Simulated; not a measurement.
Basis sets compared for cis-Ag(acnacMe)2 (C₁₂H₂₀AgN₂O₂). Total charge 0; doublet. Geometry PBE-D4/def2-SVP. The program on 2 threads of AMD EPYC 7R13 on a shared host and a share (18 GiB) of an NVIDIA H100 80GB HBM3; times are rough, and most runs start from earlier orbitals.

Cartesian coordinates in Å:
```
Ag 0.183 0.033 -0.068
C 2.250 -2.245 -0.574
C 3.639 -2.632 -1.053
C 1.383 -3.249 -0.114
C 0.053 -3.109 0.377
C -0.595 -4.428 0.787
C -1.975 -1.987 1.012
C 1.233 2.868 -0.829
C 2.376 3.708 -1.374
C 0.034 3.502 -0.464
C -1.150 2.912 0.063
C -2.262 3.917 0.355
C -2.606 1.168 0.846
N -0.622 -1.967 0.494
N -1.339 1.617 0.304
O 2.001 -0.995 -0.639
O 1.487 1.619 -0.755
H 3.773 -2.295 -2.101
H 3.824 -3.721 -0.991
H 4.398 -2.096 -0.447
H 1.779 -4.272 -0.135
H -1.514 -4.634 0.200
H 0.104 -5.267 0.625
H -0.882 -4.430 1.859
H -2.690 -1.584 0.265
H -2.332 -2.997 1.292
H -2.059 -1.350 1.917
H 3.270 3.571 -0.731
H 2.126 4.783 -1.430
H 2.651 3.341 -2.384
H 0.007 4.590 -0.600
H -2.548 3.913 1.427
H -1.934 4.939 0.098
H -3.178 3.698 -0.232
H -2.460 0.660 1.822
H -3.336 1.984 1.010
H -3.086 0.433 0.167
```

In the def2 sets Ag takes a core potential; there is no spin–orbit coupling. Single mean-field runs in def2-TZVP are fitted with def2-universal-jkfit. Another isomer (doublet) lies 0.50 eV lower at PBE0-D4/def2-TZVP; other spin states weren't run for this one.

Binding counts from free atoms (Ag doublet, C triplet, N quartet, O triplet, H doublet) in the same basis, without a counterpoise term.

```json
{"level": "PBE-D4/def2-SVP", "functions": "355", "energy (Eh)": "-874.8392", "HOMO (eV)": "-4.18", "LUMO (eV)": "-3.59", "binding per atom (eV)": "4.52", "wall time": "22 s"}
{"level": "PBE0-D4/def2-SVP", "functions": "355", "energy (Eh)": "-874.8602", "HOMO (eV)": "-5.44", "LUMO (eV)": "-3.00", "binding per atom (eV)": "4.40", "wall time": "26 s"}
```

(1) Estimate the rows for PBE-D4/def2-TZVP (with forces), PBE0-D4/def2-TZVP.

Answers

(1) 
```
                         level  functions  energy (Eh)  HOMO (eV)  LUMO (eV)  binding per atom (eV)  wall time
PBE-D4/def2-TZVP (with forces)        656    -875.6704      -4.30      -3.71                   4.46       31 s
             PBE0-D4/def2-TZVP        656    -875.6793      -5.55      -3.08                   4.34       13 s
```
